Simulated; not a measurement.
Values are calculated unless marked as measured or tabulated.
Hs8+, configuration [Rn] 5f14. Code: a radial shooting solver on a logarithmic mesh with Libxc functionals. Model: Dirac Kohn-Sham, Slater X-alpha with alpha = 0.667, spin-unpolarised, spherical densities, finite nucleus; Fermi nuclear charge, rms radius 5.97 fm (estimated from 0.836 A^(1/3) + 0.57 fm).

Spin-orbit splittings of the eigenvalues, e(l+1/2) - e(l-1/2), with zeta = 2 splitting/(2l+1) and mean radii in bohr:

| shell | occ. | splitting (eV) | zeta (eV) | <r> j=l-1/2 | <r> j=l+1/2 |
|---|---|---|---|---|---|
| 2p | 6 | 8822 | 5882 | 0.03388 | 0.04655 |
| 3p | 6 | 2115 | 1410 | 0.1057 | 0.1283 |
| 3d | 10 | 378.2 | 151.3 | 0.1095 | 0.1158 |
| 4p | 6 | 593.7 | 395.8 | 0.2405 | 0.2824 |
| 4d | 10 | 99.58 | 39.83 | 0.2743 | 0.2857 |
| 4f | 14 | 28.84 | 8.240 | 0.2655 | 0.2709 |
| 5p | 6 | 165.6 | 110.4 | 0.4975 | 0.5822 |
| 5d | 10 | 23.91 | 9.565 | 0.6218 | 0.6484 |
| 5f | 14 | 4.601 | 1.315 | 0.7814 | 0.7997 |
| 6p | 6 | 33.50 | 22.34 | 1.084 | 1.282 |

Run time: the calculation behind this needed 0.24 s of wall time on one thread (processor not recorded).
